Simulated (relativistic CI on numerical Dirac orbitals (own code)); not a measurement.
**Slater and spin-orbit integrals, Es⁵³⁺**

Method of calculation: Dirac-Coulomb-Breit CI, orbitals from a KLI potential per configuration, model QED, unscaled Slater integrals (own radial code, finite nucleus).

Slater integrals F^k, G^k are unscaled and averaged over j, outside the closed core [Ar] 3d10; ζ comes from projecting the Hamiltonian with its Breit term on Σ l·s of the shell.

- 4s²4p⁶4d⁹4f: ζ(4d) = 255010, F^2(4d,4f) = 351840, F^4(4d,4f) = 227940, G^1(4d,4f) = 344910, G^3(4d,4f) = 242510, G^5(4d,4f) = 179610, ζ(4f) = 54701 cm⁻¹; <r>(4d) = 0.2863, <r^2>(4d) = 0.09391, <r>(4f) = 0.2634, <r^2>(4f) = 0.07848 (bohr units).
- 4s²4p⁵4d¹⁰4f: ζ(4p) = 2.2411e+06, F^2(4p,4f) = 357690, G^2(4p,4f) = 275640, G^4(4p,4f) = 204240, ζ(4f) = 54548 cm⁻¹; <r>(4p) = 0.2836, <r^2>(4p) = 0.09153, <r>(4f) = 0.2634, <r^2>(4f) = 0.0785 (bohr units).
- 4s4p⁶4d¹⁰4f: G^3(4s,4f) = 257120, ζ(4f) = 54999 cm⁻¹; <r>(4s) = 0.2682, <r^2>(4s) = 0.08124, <r>(4f) = 0.2633, <r^2>(4f) = 0.07842 (bohr units).

Averages of the first 10 configurations, taken without configuration mixing, which lowers the lowest level and can move excited configurations by several eV; other configurations of the list can lie among them:

```tsv
Configuration	Parity	States	Average energy above the lowest level (eV)
4s²4p⁶4d¹⁰	even	1	0.1
4s²4p⁶4d⁹4f	odd	140	372.9
4s²4p⁵4d¹⁰4f	even	84	856.0
4s4p⁶4d¹⁰4f	odd	28	1325.9
4s²4p⁶4d⁹5s	even	20	961.5
4s²4p⁶4d⁹5p	odd	60	1163.4
4s²4p⁶4d⁹5d	even	100	1373.1
4s²4p⁵4d¹⁰5s	odd	12	1445.9
4p⁶4d¹⁰4f²	even	91	2656.0
4p⁶4d⁹4f³	odd	3640	3030.0
```

Cost: the calculation behind this took 3.1 s of wall time on one thread of Arm Neoverse N1. The host was shared, so the time is rough.
